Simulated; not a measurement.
# A rate constant, worked out

An elementary step of CH₆BClO, closed shell (BH₂Cl ([BH2][Cl]) + CH₄O ([CH3][OH]) → CH₅BO ([BH2][O][CH3]) + HCl; B–Cl, H–O broken or loosened, B–O, Cl–H formed or tightened). The start structure is the complex of the reactants, bound by 0.80 eV, and the electronic barrier above it is 0.929 eV by CCSD(T) at an estimated basis limit (MP2 extrapolated from triple and quadruple zeta, plus CCSD(T) − MP2 in triple zeta). Computed with an electronic-structure code (basis: def2-TZVPP and def2-QZVPP); correlated methods freeze the cores. Extrapolation: Hartree–Fock as exp(−7.88 √X), correlation as X^−2.97. Harmonic wavenumbers at PBE0-D4/def2-TZVP, in cm⁻¹:

Start: 97, 163, 249, 358, 561, 619, 724, 854, 932, 1025, 1130, 1151, 1188, 1190, 1385, 1461, 1477, 1504, 2545, 2622, 3082, 3176, 3202, 3790.

Saddle: 973i, 115, 147, 322, 366, 496, 638, 901, 966, 1004, 1055, 1136, 1199, 1216, 1237, 1481, 1486, 1492, 1506, 2607, 2724, 3055, 3141, 3166.

Work out the transition-state-theory rate constant at 400 K from these numbers alone (harmonic vibrations; rotation, path degeneracy and anharmonicity left out), and the Wigner tunnelling factor. Use 1 cm⁻¹ = 1.2398 × 10⁻⁴ eV and k_B = 8.617 × 10⁻⁵ eV/K.

Zero-point energies, half the sums: start 34485/2 cm⁻¹ = 2.1378 eV; saddle, real modes only, 31456/2 cm⁻¹ = 1.9500 eV.
Barrier with zero-point energy: 0.929 + 1.9500 − 2.1378 = 0.7412 eV.
k_BT = 0.03447 eV, so the barrier is 21.50 k_BT.
Vibrational partition functions from the zero-point level, ln q = −Σ ln(1 − exp(−hν/k_BT)): start 3.408, saddle 3.147.
k = (k_BT/h) exp(ln q‡ − ln q) exp(−E0/k_BT), with log₁₀(k_BT/h in s⁻¹) = 12.92: log₁₀ k = 12.92 + (-0.261 − 21.50)/2.3026 = 3.47, so k ≈ 3 × 10^(3) s⁻¹.
Wigner factor: 1 + (hν‡/k_BT)²/24 = 1 + (3.50)²/24 = 1.51. A change of 1 kcal/mol (0.043 eV) in the barrier would change k by a factor of 3.5 at this temperature.

The T1 diagnostic stays at or below 0.012.

The step is the kind of ligand exchange by which a precursor binds to a hydroxyl group, or is hydrolysed, in atomic layer deposition of oxides.

Labels in which every atom is bracketed show which atoms are joined, not bond orders.

For scale, one of the runs: CCSD(T)/def2-TZVPP, 219 basis functions (an equivalent command: `dft run in.yaml --threads 4`). The run took 65 s on 4 CPU threads (shared host), with 3.4 GiB of host memory at its peak.
